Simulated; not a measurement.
Initial-state core-level shifts of the fermium ion Fm3+ when its valence configuration changes from [Rn] 5f11. All-electron calculation, Dirac Kohn-Sham, PBE, spin-unpolarised, spherical densities, point nucleus; open shells fill j = l - 1/2 first. Program: a radial shooting solver on a logarithmic mesh with Libxc functionals. Shifts are changes of the shell-averaged eigenvalues in eV (positive: less bound).

valence               4d       5s       5p       6s
5f9 7p2          -19.263  -18.951  -18.644  -14.073
5f10 6d1          -6.160   -6.056   -5.916   -3.825
5f9 7s2          -17.343  -17.039  -16.735  -12.203
5f10 7s1          -8.369   -8.254   -8.122   -6.029
5f10 7p1          -9.356   -9.240   -9.106   -7.005
5f7 7s2 7p2      -38.628  -37.669  -36.895  -26.493
5f9.5 6d0.5 7p1  -12.603  -12.410  -12.193   -8.930
5f10.5 7s0.5      -4.102   -4.054   -3.992   -2.991
5f9 7s1 7p1      -18.309  -18.001  -17.696  -13.145

Timing: 10 timed runs behind this needed 0.21 to 0.24 s of wall time each (median 0.22 s), on one thread (processor not recorded).
